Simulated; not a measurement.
All-electron atom: Cn in [Rn] 5f14 6d8 7s2 7p2 (a chosen configuration; the ground configuration is not known). Method: scalar-relativistic Kohn-Sham, PBE, spin-polarised, spherical densities, finite nucleus; open shells are filled with parallel spins first (spin-orbit coupling, left out, can overturn this in heavy ions); Fermi nuclear charge, rms radius 6.07 fm (estimated from 0.836 A^(1/3) + 0.57 fm); computed with a radial shooting solver on a logarithmic mesh with Libxc functionals.

Unscreened Slater integrals over Kohn-Sham orbitals (hartree). They are taken over the spin-up orbitals.

integral,value
"F0(7p,7p)",0.24981
"F2(7p,7p)",0.13302
"F0(7p,7s)",0.29493
"G1(7p,7s)",0.13799
"F0(7p,6d)",0.31061
"F2(7p,6d)",0.10081
"G1(7p,6d)",0.047619
"G3(7p,6d)",0.036808
"F0(7p,6p)",0.32063
"F2(7p,6p)",0.067943
"G0(7p,6p)",0.0097800
"G2(7p,6p)",0.013618
"F0(7s,7s)",0.39384
"F0(7s,6d)",0.44528
"G2(7s,6d)",0.15328
"F0(7s,6p)",0.47827
"G1(7s,6p)",0.055524
"F0(6d,6d)",0.54902
"F2(6d,6d)",0.29187
"F4(6d,6d)",0.19571
"F0(6d,6p)",0.63001
"F2(6d,6p)",0.31007
"G1(6d,6p)",0.34802
"G3(6d,6p)",0.21975
"F0(6p,6p)",0.77522
"F2(6p,6p)",0.42546

Derived for the open shells (J is the average intra-shell exchange parameter used in DFT+U). 6d: Racah B = F2/49 - 5 F4/441 = 0.003738 hartree, C = 35 F4/441 = 0.01553 hartree, C/B = 4.16, F4/F2 = 0.671, J = (F2 + F4)/14 = 0.03483 hartree. 7p: J = F2/5 = 0.02660 hartree.

The run behind this needed 0.5 s of wall time on one thread (processor not recorded).
